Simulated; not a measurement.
**Cost against result**

Saddle point of CH9NSSi, closed shell (CH₇NSi ([CH3][NH][SiH3]) + H₂S → SiH₄S ([SiH3][SH]) + CH₅N ([CH3][NH2]); bonds formed: Si1–S8, N2–H7; bonds broken: Si1–N2, H7–S8), PBE0-D4/def2-TZVP structure:

```
13
angstrom
Si -0.9565 0.1102 1.0779
N -0.2547 0.3701 -0.6087
C 0.2009 -0.8476 -1.2925
H -1.3554 1.3873 1.6920
H -0.1698 -0.8760 1.8358
H -2.2264 -0.5873 0.6774
H 0.6252 0.9817 -0.2429
S 1.6178 1.5444 1.2179
H -0.8781 0.9151 -1.1992
H -0.6103 -1.5701 -1.3906
H 1.0036 -1.2874 -0.6994
H 0.5917 -0.6008 -2.2791
H 2.4119 0.4604 1.2113
```

Barriers are electronic and count from the start structure reached by relaxing down the imaginary mode.

Program: an electronic-structure code. Basis: as named in each row. Cores are frozen in the correlated methods. B3LYP uses VWN-RPA correlation. Extrapolation: Hartree–Fock as exp(−7.88 √X), correlation as X^−2.97.

Times are rough, for one single point on 8 threads of a shared host (Intel Xeon 6975P-C).

The estimate by CCSD(T) at an estimated basis limit (MP2 extrapolated from triple and quadruple zeta, plus CCSD(T) − MP2 in triple zeta) is 17.35 kcal/mol.

```json
{"method": "HF", "basis": "STO-3G", "time (s)": "under 1", "barrier (kcal/mol)": "56.85", "method less estimate": "39.50"}
{"method": "PBE-D4", "basis": "STO-3G", "time (s)": "under 1", "barrier (kcal/mol)": "28.87", "method less estimate": "11.52"}
{"method": "SPW92", "basis": "def2-SVP", "time (s)": "under 1", "barrier (kcal/mol)": "7.06", "method less estimate": "-10.29"}
{"method": "B3LYP-D4", "basis": "6-31G", "time (s)": "under 1", "barrier (kcal/mol)": "5.36", "method less estimate": "-11.99"}
{"method": "PBE-D4", "basis": "def2-SVP", "time (s)": "under 1", "barrier (kcal/mol)": "12.38", "method less estimate": "-4.97"}
{"method": "PBE0-D4", "basis": "def2-SVP", "time (s)": "under 1", "barrier (kcal/mol)": "14.31", "method less estimate": "-3.04"}
{"method": "SPW92", "basis": "def2-TZVPP", "time (s)": "under 1", "barrier (kcal/mol)": "8.00", "method less estimate": "-9.35"}
{"method": "BLYP-D4", "basis": "def2-TZVPP", "time (s)": "under 1", "barrier (kcal/mol)": "16.23", "method less estimate": "-1.12"}
{"method": "PBE-D4", "basis": "def2-TZVPP", "time (s)": "under 1", "barrier (kcal/mol)": "12.87", "method less estimate": "-4.48"}
{"method": "PBE0-D4", "basis": "def2-TZVPP", "time (s)": "1", "barrier (kcal/mol)": "14.66", "method less estimate": "-2.69"}
{"method": "B3LYP-D4", "basis": "def2-TZVPP", "time (s)": "1", "barrier (kcal/mol)": "17.54", "method less estimate": "0.19"}
{"method": "BHLYP-D4", "basis": "def2-TZVPP", "time (s)": "1", "barrier (kcal/mol)": "19.64", "method less estimate": "2.29"}
{"method": "wB97M-V", "basis": "def2-SVP", "time (s)": "1", "barrier (kcal/mol)": "16.97", "method less estimate": "-0.38"}
{"method": "CCSD(T)", "basis": "def2-SVP", "time (s)": "1", "barrier (kcal/mol)": "23.03", "method less estimate": "5.67"}
{"method": "CAM-B3LYP-D4", "basis": "def2-TZVPP", "time (s)": "1", "barrier (kcal/mol)": "18.93", "method less estimate": "1.58"}
{"method": "r2SCAN-D4", "basis": "def2-TZVPP", "time (s)": "1", "barrier (kcal/mol)": "14.71", "method less estimate": "-2.64"}
{"method": "r2SCAN0-D4", "basis": "def2-TZVPP", "time (s)": "1", "barrier (kcal/mol)": "15.79", "method less estimate": "-1.57"}
{"method": "PBE-QIDH", "basis": "def2-TZVPP", "time (s)": "2", "barrier (kcal/mol)": "16.45", "method less estimate": "-0.90"}
{"method": "RPA on PBE", "basis": "def2-TZVPP", "time (s)": "2", "barrier (kcal/mol)": "20.20", "method less estimate": "2.85"}
{"method": "B97M-V", "basis": "def2-TZVPP", "time (s)": "2", "barrier (kcal/mol)": "18.87", "method less estimate": "1.52"}
{"method": "wB97X-V", "basis": "def2-TZVPP", "time (s)": "2", "barrier (kcal/mol)": "18.47", "method less estimate": "1.12"}
{"method": "B2PLYP", "basis": "def2-TZVPP", "time (s)": "2", "barrier (kcal/mol)": "18.83", "method less estimate": "1.47"}
{"method": "wB97M-V", "basis": "def2-TZVPP", "time (s)": "2", "barrier (kcal/mol)": "17.43", "method less estimate": "0.08"}
{"method": "MP2", "basis": "def2-QZVPP", "time (s)": "8", "barrier (kcal/mol)": "16.48", "method less estimate": "-0.87"}
{"method": "CCSD(T)", "basis": "def2-TZVPP", "time (s)": "20", "barrier (kcal/mol)": "18.88", "method less estimate": "1.53"}
```

All methods are single points on the PBE0-D4 structures.

No T1 diagnostic of these runs exceeds 0.011.

Labels in which every atom is bracketed show which atoms are joined, not bond orders.
